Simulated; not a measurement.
`B[SiH](C)[SiH3]` + `O[SiH](F)F` → `C[SiH](F)[SiH3]` + `B[SiH](O)F`  (redistribution)

Gas-phase electronic energies from the program, PBE0-D4/def2-TZVP geometries. CBS: MP2 limit from def2 TZ/QZ plus the TZ coupled-cluster correction, frozen cores. Functionals use def2-TZVPP. HSE06 is defined as in plane-wave codes. Each species was taken in one conformer, which may not be the lowest.

```tsv
level	ΔE (kcal/mol)
PBE-D4	12.2
BLYP-D4	10.8
PBE	11.7
PBE0	12.0
HSE06	12.1
HF/def2-TZVPP	9.4
SCS-MP2/def2-TZVPP	11.5
CCSD(T)/def2-TZVPP	12.5
```

Task: What does CCSD(T)/CBS give? (Estimate.)

Result: The calculation gave: +12.0 kcal/mol. The listed levels differ from it by 0.2, -1.2, -0.3, 0.0, 0.1, -2.6, -0.5, 0.5 kcal/mol.

Largest T1 diagnostic among the species: 0.013.

The D4 term adds +0.8 kcal/mol with B3LYP and +0.4 kcal/mol with PBE0; it sums over pairs of atoms, weighted by their polarisabilities, and B3LYP, whose exchange is more repulsive, gets the larger term. In def2-TZVPP, CCSD(T) changes the Hartree–Fock value by +3.0 kcal/mol (the triples alone add +0.5 kcal/mol) and MP2 changes it by +3.4 kcal/mol.

B3LYP here is the variant with VWN-RPA as its local correlation; programs differ in this.

CCSD(T)/CBS has its own doubt, a few kJ/mol and more with outer-core shells, so smaller differences from it don't rank the levels.

Wall times of runs on species here (6 to 13 atoms): BLYP-D4/def2-TZVPP single point (4 runs), 1.5 to 2.4 s each; PBE0-D4/def2-TZVP vibrational analysis (4 runs), 49 s to 2.6 min each. They ran on 2 to 4 threads of Arm Neoverse V1 or Intel Xeon Platinum 8488C (where recorded). Some hosts were shared with other jobs. The program was a development build.
